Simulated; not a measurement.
Species: SnH2, net charge 2, singlet state. SMILES: [H][H+2].[Sn]
Geometry from a B3LYP-D3(BJ)/def2-TZVP optimisation:
```
Sn
H 1 2.4750
H 2 0.7746 1 81.00
```
Charge +2, spin multiplicity 1.

Property: vertical triplet-singlet gap (E(triplet) - E(singlet); each state is the SCF solution reached for its spin), in kcal/mol. Valence correlation only, unless marked. UHF or UKS for open shells. No spin-orbit coupling. Frozen are the shells of the preceding noble gas and the d and f shells that filled before the atom's block. In def2 rows, elements after Kr have scalar-relativistic effective core potentials. Basis-set limits of correlation are two-point, X^-3; Hartree-Fock from the larger set.

```tsv
level	program	vertical triplet-singlet gap (kcal/mol)
PBE/def2-TZVPD	unnamed code	136.1
B2PLYP/def2-TZVPD	unnamed code	[?]
SCS-MP2/def2-TZVPPD	unnamed code	130.3
SCS-MP2/def2-QZVPPD	unnamed code	130.7
CCSD(T)/CBS(def2-TZVPPD,def2-QZVPPD)	unnamed code	[?]
```

Problem. What belongs in the gaps?

Solution. 
- B2PLYP/def2-TZVPD, vertical triplet-singlet gap (kcal/mol): 135.7
- CCSD(T)/CBS(def2-TZVPPD,def2-QZVPPD), vertical triplet-singlet gap (kcal/mol): 129.9
